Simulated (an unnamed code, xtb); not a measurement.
## Two isomers of C5H5FO2S

We compare X, `O=C(O)C1=CSC[C@@H]1F`, a singlet, with Y, `O=C1C[C@@H](F)C(=O)[C@H]1S`, a singlet. Both are isolated molecules in the gas phase, relaxed with r2SCAN-D4/def2-SVP, each in the lowest conformer that the search found.

**Question.** Estimate which is lower in electronic energy at CCSD(T)/def2-SVP + ΔMP2/def2-TZVPP, and by roughly how much.

**Answer.** The CCSD(T)/def2-SVP + ΔMP2/def2-TZVPP calculation puts structure X lower, by 19.5 kcal/mol.

Level by level:

```json
{"level": "r2SCAN-D4/def2-SVP", "geometry": "r2SCAN-D4/def2-SVP", "E(Y) − E(X) (kcal/mol)": "+19.2", "departure from the last row (kcal/mol)": "−0.4", "job, with rough time for the two": "optimisation, 2.2 min"}
{"level": "HF/def2-SVP", "geometry": "r2SCAN-D4/def2-SVP", "E(Y) − E(X) (kcal/mol)": "+15.2", "departure from the last row (kcal/mol)": "−4.3", "job, with rough time for the two": "part of the CCSD(T) run"}
{"level": "MP2/def2-SVP", "geometry": "r2SCAN-D4/def2-SVP", "E(Y) − E(X) (kcal/mol)": "+16.6", "departure from the last row (kcal/mol)": "−2.9", "job, with rough time for the two": "part of the CCSD(T) run"}
{"level": "CCSD(T)/def2-SVP", "geometry": "r2SCAN-D4/def2-SVP", "E(Y) − E(X) (kcal/mol)": "+15.1", "departure from the last row (kcal/mol)": "−4.4", "job, with rough time for the two": "single point"}
{"level": "CCSD(T)/def2-SVP + ΔMP2/def2-TZVPP", "geometry": "r2SCAN-D4/def2-SVP", "E(Y) − E(X) (kcal/mol)": "+19.5", "departure from the last row (kcal/mol)": "", "job, with rough time for the two": "single point, 2.7 min"}
```

As drawn, Y has 1 C=O, 2 C–C, 1 S–H in place of 1 C–O, 1 C=C, 1 C–S, 1 O–H.

The levels shown agree on the order. The largest departure from CCSD(T)/def2-SVP + ΔMP2/def2-TZVPP is that of CCSD(T)/def2-SVP, 4.4 kcal/mol. Levels run at GFN2-xTB geometries aren't shown. The last row adds to CCSD(T) the change of the MP2 difference between the two basis sets, here +4.4 kcal/mol, a large step that makes the value less sure.

With thermal terms from frequencies at re-optimised GFN2-xTB minima (ideal gas, soft modes damped towards free rotors, one conformer each, 298.15 K, 1 atm): on the last row, ΔE + ΔZPE = +17.4, ΔH = +17.7, ΔG = +17.1 kcal/mol.

The correlated steps freeze 13 core orbitals. Codes used: unnamed code, xtb 6.7.1; the last row on 4 threads of Arm Neoverse V1 on a shared host.

Wall time of the runs with 14 atoms in the input: unnamed code (10 runs), 0.26 s to 1.7 min each. They ran on 4 threads of Arm Neoverse V1. The times give a sense of scale. The machines were shared with other jobs. The unnamed code was a development build.
